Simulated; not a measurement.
Species: the protactinium ion Pa53+. Configuration: [Kr] 4d2. All-electron calculation, non-relativistic Kohn-Sham, LB94 model potential, spin-polarised, spherical densities, point nucleus; open shells are filled with parallel spins first (spin-orbit coupling, left out, can overturn this in heavy ions); relativity is left out, which matters for an element this heavy. Program: a radial shooting solver on a logarithmic mesh with Libxc functionals.

Normalised radial functions P(r) = r R(r), r in bohr:

r,4s up,4s down,4p up
0.0006217,0.0965,0.0966,0.0017
0.0007903,0.1208,0.1209,0.0027
0.001005,0.1505,0.1506,0.0044
0.001277,0.1865,0.1866,0.0070
0.001624,0.2294,0.2296,0.0111
0.002048,0.2778,0.2780,0.0173
0.002603,0.3346,0.3348,0.0273
0.003309,0.3966,0.3969,0.0426
0.004207,0.4602,0.4605,0.0661
0.005348,0.5186,0.5190,0.1013
0.006798,0.5612,0.5616,0.1530
0.008642,0.5723,0.5727,0.2267
0.01099,0.5314,0.5318,0.3276
0.01397,0.4159,0.4162,0.4583
0.01775,0.2077,0.2078,0.6139
0.02257,-0.0938,-0.0939,0.7752
0.02846,-0.4409,-0.4413,0.8973
0.03618,-0.7710,-0.7716,0.9222
0.046,-0.9286,-0.9293,0.7592
0.05848,-0.7544,-0.7548,0.3423
0.07434,-0.1771,-0.1770,-0.3027
0.0945,0.6451,0.6459,-0.9790
0.1201,1.2666,1.2677,-1.3163
0.1527,1.1451,1.1458,-0.9462
0.1942,0.1017,0.1008,0.1570
0.2468,-1.3064,-1.3083,1.4433
0.3113,-2.0900,-2.0898,2.0863
0.3957,-1.8324,-1.8312,1.7822
0.503,-0.9728,-0.9727,0.9507
0.6395,-0.3020,-0.3026,0.3027
0.8129,-0.0498,-0.0500,0.0521
1.033,-0.0038,-0.0038,0.0042

4s up: eigenvalue -3396.4 eV, 3 radial nodes at r = 0.0211, 0.0785, 0.198 bohr, <r> = 0.333 bohr, 90 % of the charge inside 0.468 bohr. 4s down: eigenvalue -3390.7 eV, 3 radial nodes at r = 0.0211, 0.0785, 0.198 bohr, <r> = 0.333 bohr, 90 % of the charge inside 0.468 bohr. 4p up: eigenvalue -3277.8 eV, 2 radial nodes at r = 0.0669, 0.189 bohr, <r> = 0.328 bohr, 90 % of the charge inside 0.465 bohr.

Timing: the calculation behind this needed 0.14 s on one thread (processor not recorded).
